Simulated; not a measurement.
A set of 12 reactions (redistribution), with CCSD(T)/CBS values in kJ/mol:

```json
{"reaction": "`B[SiH](F)S` + `N=C[CH2][SnH3]` → `B[SiH](F)CC=N` + `[SH][SnH3]`", "ΔE": "-0.8"}
{"reaction": "`[OH][Ga]([Cl])[O][SiH3]` + `[Cl][Ti]([Cl])([Cl])[Cl]` → `[SiH3][O][Ga]([Cl])[Cl]` + `[OH][Ti]([Cl])([Cl])[Cl]`", "ΔE": "-33.9"}
{"reaction": "`C[SiH2][SiH](Cl)Cl` + `O[SiH](F)N[SiH2]F` → `C[SiH2]N[SiH2]F` + `O[SiH](F)[SiH](Cl)Cl`", "ΔE": "37.3"}
{"reaction": "`COB(N)O[SiH3]` + `CBCC` → `COB(C)N` + `CCBO[SiH3]`", "ΔE": "-19.6"}
{"reaction": "`[GaH2][I]` + `OB([SiH3])CI` → `[I][GaH][I]` + `CB(O)[SiH3]`", "ΔE": "-170.2"}
{"reaction": "`C[O][Ga]([Br])[O][SiH3]` + `BCO` → `C[O][Ga]([OH])[Br]` + `BCO[SiH3]`", "ΔE": "13.4"}
{"reaction": "`[CH3][AlH][Se]C` + `[OH][Ti]([OH])([F])[Cl]` → `C[Se][Ti]([OH])([F])[Cl]` + `[CH3][AlH][OH]`", "ΔE": "-5.4"}
{"reaction": "`OBNCS` + `[SiH3]O[SiH2][SiH3]` → `OBO[SiH2][SiH3]` + `[SiH3]NCS`", "ΔE": "36.1"}
{"reaction": "`CC(=O)[O][Ge]([F])([F])[F]` + `CBC` → `[CH3][Ge]([F])([F])[F]` + `CBOC(C)=O`", "ΔE": "-98.9"}
{"reaction": "`CC1=C[SiH]1F` + `O[SiH](F)[AlH2]` → `CC1=C[SiH]1[AlH2]` + `O[SiH](F)F`", "ΔE": "-50.0"}
{"reaction": "`[CH3][AlH][Se]C` + `[SiH3][SiH2][SeH]` → `C[Se][SiH3]` + `[CH3][AlH][SiH2][SeH]`", "ΔE": "62.1"}
{"reaction": "`COB(N)O` + `BS` → `COBO` + `NBS`", "ΔE": "-23.4"}
```

Gas-phase electronic energies from the program, PBE0-D4/def2-TZVP geometries. CBS: MP2 limit from def2 TZ/QZ plus the TZ coupled-cluster correction, frozen cores. This one scheme is used for every species. DFT in def2-TZVPP. B3LYP here is the variant with VWN-RPA as its local correlation; programs differ in this. def2 core potentials past Kr. For Br, Ga, Ge, I, Se, Sn, Ti outer-core shells are correlated without core-valence functions, which leaves a few kJ/mol of doubt a bond. Scalar relativity is left out up to krypton. Each species was taken in one conformer, which may not be the lowest. Close contacts that the SMILES don't draw, and that count in the energies: S···B 2.08 Å in `B[SiH](F)S`; O···B 1.68 Å in `BCO`; Ge···O 2.15 Å in `CC(=O)[O][Ge]([F])([F])[F]`.

(1) Give the mean, mean absolute and largest difference (level minus CCSD(T)/CBS, kJ/mol) for: PBE-D4, r2SCAN-D4, PBE0-D4, ωB97X-V, r2SCAN, PBE0, B3LYP, MP2/def2-TZVPP, CCSD/def2-TZVPP, CCSD(T)/def2-TZVPP, HF/def2-QZVPP, MP2/def2-QZVPP, SCS-MP2/def2-QZVPP, HF/CBS(def2). (Best estimate.)

The largest T1 diagnostic in the set is 0.025, for `[Cl][Ti]([Cl])([Cl])[Cl]` (customary mark 0.02).

CCSD(T)/CBS is a level of theory with its own doubt, and the functionals carry their triple-zeta basis error, so these figures describe this set and don't rank the functionals.

Answers

(1) The program gave:
```
             level  mean  mean absolute  largest
            PBE-D4   2.7            5.5     30.1
         r2SCAN-D4   2.3            4.6     16.0
           PBE0-D4   1.6            4.7     15.8
           ωB97X-V   0.3            5.2     15.2
            r2SCAN   2.0            4.6     15.9
              PBE0   0.6            5.0     14.3
             B3LYP  -3.3            5.2     -8.9
    MP2/def2-TZVPP   1.4            5.1     13.6
   CCSD/def2-TZVPP  -0.5            3.6     10.6
CCSD(T)/def2-TZVPP   0.9            2.2      7.7
     HF/def2-QZVPP  -8.7           17.0    -69.5
    MP2/def2-QZVPP   0.9            4.5     11.8
SCS-MP2/def2-QZVPP  -0.6            1.8      5.6
      HF/CBS(def2)  -8.7           17.0    -69.6
```

Wall times of runs on species here (4 to 14 atoms): PBE-D4/def2-TZVPP single point (47 runs), 0.66 to 9 s each on 2 to 4 threads, plus one NVIDIA H100 GPU for 5 of the runs; r2SCAN-D4/def2-TZVPP single point (47 runs), 1.2 to 18 s each on 2 to 4 threads, plus one NVIDIA H100 GPU for 5 of the runs; wB97X-V/def2-TZVPP single point (47 runs), 1.6 to 23 s each on 2 to 4 threads, plus one NVIDIA H100 GPU for 5 of the runs; MP2/def2-QZVPP single point (46 runs), 3.3 to 43 s each on 2 to 4 threads, plus one NVIDIA H100 GPU for 8 of the runs; PBE0-D4/def2-TZVP relaxation (47 runs), 4.1 s to 3.3 min each on 2 to 4 threads, plus one NVIDIA H100 GPU for 8 of the runs; PBE0-D4/def2-TZVP vibrational analysis (34 runs), 8 s to 9.2 min each on 2 to 4 threads, plus one NVIDIA H100 GPU for 2 of the runs. They ran on various AMD EPYC, Arm Neoverse and Intel Xeon processors (where recorded). Some hosts and some GPUs were shared, and the program was a development build.
